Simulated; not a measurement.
The numbers below are computed, except where a source is named.
All-electron atom: the lawrencium ion Lr54+ in [Kr] 4d10 4f3.

Code: a radial shooting solver on a logarithmic mesh with Libxc functionals. Model: scalar-relativistic Kohn-Sham, BLYP, spin-polarised, spherical densities, finite nucleus; open shells are filled with parallel spins first (spin-orbit coupling, left out, can overturn this in heavy ions); Fermi nuclear charge, rms radius 5.95 fm (estimated from 0.836 A^(1/3) + 0.57 fm).

Energy parts (hartree):
part                       energy
total                 -35436.8696
kinetic                44521.0299
electron-nucleus      -86967.1661
Hartree                 7478.9524
exchange-correlation    -469.6858

Orbitals (lengths in bohr, moments of r in powers of bohr; r(max) is where P^2 peaks):
orbital  occ.  eigenvalue (hartree)    r(max)
1s down     1             -5749.996  0.006492
1s up       1             -5749.995  0.006492
2s up       1             -1204.843   0.04015
2s down     1             -1204.835   0.04015
2p up       3             -975.0218   0.03566
2p down     3             -975.0129   0.03566
3s up       1             -386.6118    0.1145
3s down     1             -386.3872    0.1145
3p up       3             -324.0505    0.1202
3p down     3             -323.7996    0.1201
3d up       5             -279.6685   0.09879
3d down     5             -279.4718   0.09873
4s up       1             -167.5896    0.2476
4s down     1             -167.2697    0.2477
4p up       3             -145.7005    0.2671
4p down     3             -145.4150    0.2672
4d up       5             -128.2666    0.2650
4d down     5             -127.9803    0.2651
4f up       3             -112.9859    0.2179
4f down     0             -112.6316    0.2181

The highest occupied level is 4f up at -3074.5 eV. Summed over all electrons, <r^2> = 2.075 bohr^2, which gives a Langevin (diamagnetic) susceptibility term of -1.64 x 10^-6 cm^3/mol. The spin density at the nucleus is -137.5 e/bohr^3 (1s 0.3, 2s -34.7, 3s -330.7, 4s 227.6).

The calculation behind this took 0.2 s (wall time) on one thread (processor not recorded).
